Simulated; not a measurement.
Reactions of `C[SiH]1[SiH2]B1[SiH3]`.

Computed with an electronic-structure code on PBE0-D4/def2-TZVP structures; ΔE is electronic, products minus reactants. CCSD(T)/CBS is the MP2 limit (def2-TZVPP, def2-QZVPP) plus CCSD(T) − MP2 in def2-TZVPP, frozen cores. DFT in def2-TZVPP. For As, Br, Ga outer-core shells are correlated without core-valence functions, which leaves a few kJ/mol of doubt a bond. Scalar relativity is left out up to krypton. Each species was taken in one conformer, which may not be the lowest.

| reaction | PBE-D4 (kJ/mol) | B2PLYP (kJ/mol) | ωB97X-V (kJ/mol) |
| --- | --- | --- | --- |
| `C[SiH]1[SiH2]B1[SiH3]` + `N[Si](N)(F)Cl` → `C[SiH]1[SiH2]B1N` + `N[Si](F)([SiH3])Cl` | -9 | 7 | -9 |
| `C[SiH]1[SiH2]B1[SiH3]` + `CCBr` → `[SiH3]CCBr` + `C[SiH]1B[SiH2]1` | 35 | 28 | 28 |
| `C[SiH]1[SiH2]B1[SiH3]` + `[NH2][Al]([F])[Cl]` → `[F][Al]([SiH3])[Cl]` + `C[SiH]1[SiH2]B1N` | -12 | 4 | -14 |
| `C[SiH]1[SiH2]B1[SiH3]` + `CO[AsH2]` → `CO[AsH][SiH3]` + `C[SiH]1B[SiH2]1` | 4 | 3 | 5 |
| `C[SiH]1[SiH2]B1[SiH3]` + `B[SiH](O)F` → `B[Si](O)(F)[SiH3]` + `C[SiH]1B[SiH2]1` | 18 | 28 | 25 |
| `C[SiH]1[SiH2]B1[SiH3]` + `C[O][AlH][SH]` → `C[O][AlH][S][SiH3]` + `C[SiH]1B[SiH2]1` | -34 | -39 | -41 |
| `C[SiH]1[SiH2]B1[SiH3]` + `CBS` → `CBS[SiH3]` + `C[SiH]1B[SiH2]1` | -24 | -31 | -30 |
| `C[SiH]1[SiH2]B1[SiH3]` + `[CH3][GaH][SH]` → `C[SiH]1B[SiH2]1` + `[SiH3][CH2][GaH][SH]` | 19 | 13 | 12 |

(1) Give the CCSD(T)/CBS values in the same order. (Best estimate.)

Largest T1 diagnostic: 0.015, for `C[SiH]1[SiH2]B1N`.

Results:

(1) Computed: 14, 30, 9, 5, 30, -40, -30, 12 kJ/mol.

Wall-clock times of runs on species here (6 to 14 atoms): PBE-D4/def2-TZVPP single point (19 runs), 1.4 to 5.5 s each; wB97X-V/def2-TZVPP single point (19 runs), 3.5 to 22 s each; PBE0-D4/def2-TZVP relaxation (19 runs), 12 s to 2.6 min each; PBE0-D4/def2-TZVP vibrational analysis (14 runs), 54 s to 13 min each. They ran on 2 to 4 threads of various Arm Neoverse and Intel Xeon processors (where recorded). Some hosts were shared, so the times are rough. The program was a development build.
